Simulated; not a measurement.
Values are calculated unless marked as measured or tabulated.
Ionisation ladder of vanadium, from V7+ to V16+. Each ion is in the ground configuration listed by NIST, and IE = E(next ion) - E(this ion). Level of theory: non-relativistic Kohn-Sham, PBE, spin-unpolarised, spherical densities, point nucleus (a radial shooting solver on a logarithmic mesh with Libxc functionals).

\begin{tabular}{lrrrrrrrr}
species & configuration & E (hartree) & IE, Delta-SCF (eV) & -e(HOMO) (eV) & HOMO & IE, NIST (eV) & kind & error (eV) \\ \hline
V7+ & [Ne] 3s2 3p4 & -927.29266 & 176.37 & 164.08 & 3p & 173.6 & semi-emp. & +2.8 \\
V8+ & [Ne] 3s2 3p3 & -920.81102 & 201.51 & 188.81 & 3p & 206.0 & semi-emp. & -4.5 \\
V9+ & [Ne] 3s2 3p2 & -913.40550 & 227.40 & 214.34 & 3p & 230.5 & semi-emp. & -3.1 \\
V10+ & [Ne] 3s2 3p1 & -905.04872 & 253.91 & 240.56 & 3p & 254.8 & semi-emp. & -0.9 \\
V11+ & [Ne] 3s2 & -895.71775 & 307.67 & 294.29 & 3s & 308.5 & semi-emp. & -0.8 \\
V12+ & [Ne] 3s1 & -884.41106 & 334.61 & 321.06 & 3s & 336.27 & semi-emp. & -1.7 \\
V13+ & [Ne] & -872.11441 & 898.20 & 856.92 & 2p & 896.0 & exp. & +2.2 \\
V14+ & [He] 2s2 2p5 & -839.10628 & 982.48 & 939.91 & 2p & 977 & semi-emp. & +5.3 \\
V15+ & [He] 2s2 2p4 & -803.00076 & 1069.3 & 1025.5 & 2p & 1063 & semi-emp. & +6.4 \\
V16+ & [He] 2s2 2p3 & -763.70576 & 1158.4 & 1113.5 & 2p & 1165 & semi-emp. & -6.8 \\
\end{tabular}

Reference values: NIST Atomic Spectra Database (exp. = measured, semi-emp. = semi-empirical, theory = theoretical value adopted there). Errors are taken from the NIST values before rounding. The ionisation energy per charge of the ion left behind rises most, in proportion, at V13+ ([Ne]), from 25.739 to 64.157 eV. Against the entries that are not theoretical the mean signed error is -0.2 % and the largest -2.2 %. Spin polarisation and multiplet splitting are left out, so open shells lie too high by an amount that depends on their filling.

Beside tabulated values, note that spin-unpolarised runs miss the spin-polarisation part of the exchange energy of open shells.

Timing: 11 timed runs behind this needed 0.05 to 4.2 s of wall time each (median 0.06 s), on one thread (processor not recorded).
